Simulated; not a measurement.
Fm11+, configuration [Hg] 5f7 6p2. Calculated with a radial shooting solver on a logarithmic mesh with Libxc functionals: Dirac Kohn-Sham, PBE, spin-unpolarised, spherical densities, finite nucleus; open shells fill j = l - 1/2 first; Fermi nuclear charge, rms radius 5.89 fm (estimated from 0.836 A^(1/3) + 0.57 fm). Some entries of the table are withheld. Estimate them.

orbital  occ.  eigenvalue (Ry)  r(max) (bohr)
1s1/2       2        -10460.72       0.006922
2s1/2       2        -2029.631        0.04254
2p1/2       2        -1966.421        0.02952
2p3/2       4        -1536.744        0.03955
3s1/2       2              (1)         0.1207
3p1/2       2              (2)         0.1110
3p3/2       4              (3)         0.1307
3d3/2       4        -358.3494        0.09983
3d5/2       6        -338.9140         0.1049
4s1/2       2        -152.9062         0.2676
4p1/2       2        -139.0645         0.2626
4p3/2       4        -111.5832         0.2998
4d3/2       4        -89.70515         0.2863
4d5/2       6        -84.82307         0.2966
4f5/2       6        -56.00827         0.2474
4f7/2       8        -54.65072         0.2518
5s1/2       2              (4)         0.5436
5p1/2       2        -39.74399         0.5542
5p3/2       4        -32.53495         0.6272
5d3/2       4        -24.03147         0.6615
5d5/2       6        -22.93273         0.6837
6s1/2       2        -16.54385          1.090
6p1/2       2              (5)          1.152
5f5/2       6        -13.24795         0.7792
5f7/2       1        -13.04536         0.7919
6p3/2       0              (6)          1.298

Answer. 
(1) 3s1/2 eigenvalue (Ry): -535.8269
(2) 3p1/2 eigenvalue (Ry): -506.2046
(3) 3p3/2 eigenvalue (Ry): -405.0569
(4) 5s1/2 eigenvalue (Ry): -45.49615
(5) 6p1/2 eigenvalue (Ry): -14.51193
(6) 6p3/2 eigenvalue (Ry): -12.77792

The run behind this took 0.24 s of wall time on one thread (processor not recorded).
